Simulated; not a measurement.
Reactions of `CC[SiH](F)I`.

Computed with an electronic-structure code on PBE0-D4/def2-TZVP structures; ΔE is electronic, products minus reactants. CCSD(T)/CBS adds triple-zeta CCSD(T) − MP2 to the extrapolated MP2 energy (def2 sets, frozen cores). This one scheme is used for every species. Functionals use def2-TZVPP. def2 core potentials past Kr. For Br, Ga, Ge, I outer-core shells are correlated without core-valence functions, which leaves a few kJ/mol of doubt a bond. Scalar relativity is left out up to krypton. One conformer a species, not always the lowest.

```tsv
reaction	PBE0-D4 (eV)	CCSD(T)/CBS(def2) (eV)
`CC[SiH](F)I` + `c1ccsc1` → `CC[SiH2]F` + `Ic1ccsc1`	1.51	1.46
`CC[SiH](F)I` + `C[Si](F)(F)I` → `CC[SiH](C)F` + `F[Si](F)(I)I`	0.32	0.32
`CC[SiH](F)I` + `SBS` → `F[SiH](S)I` + `CCBS`	0.22	0.22
`CC[SiH](F)I` + `[CH3][GeH2][Br]` → `CC[SiH](F)Br` + `[CH3][GeH2][I]`	-0.13	-0.14
`CC[SiH](F)I` + `[CH3][GeH]([SiH3])[Cl]` → `CC[SiH](F)[SiH3]` + `[CH3][GeH]([Cl])[I]`	0.28	0.32
`CC[SiH](F)I` + `[NH2][GaH2]` → `CC[NH][GaH2]` + `F[SiH2]I`	0.82	0.83
`CC[SiH](F)I` + CH₄ → `CC[SiH](C)F` + HI	0.99	1.00
`CC[SiH](F)I` + `[CH3][AlH2]` → `CC[SiH](F)[AlH2]` + `CI`	1.55	1.60
`CC[SiH](F)I` + `BN[SiH3]` → `BN([SiH3])CC` + `F[SiH2]I`	0.79	0.77
```

Largest T1 diagnostic: 0.014, for `[NH2][GaH2]`.

Wall times of runs on species here: PBE0-D4/def2-TZVP vibrational analysis (23 runs), 1.7 s to 7.2 min each. They ran on 2 to 4 threads of various AMD EPYC, Arm Neoverse and Intel Xeon processors (where recorded), plus one NVIDIA H100 GPU for one of the runs. Some shared hosts and GPUs; development build.
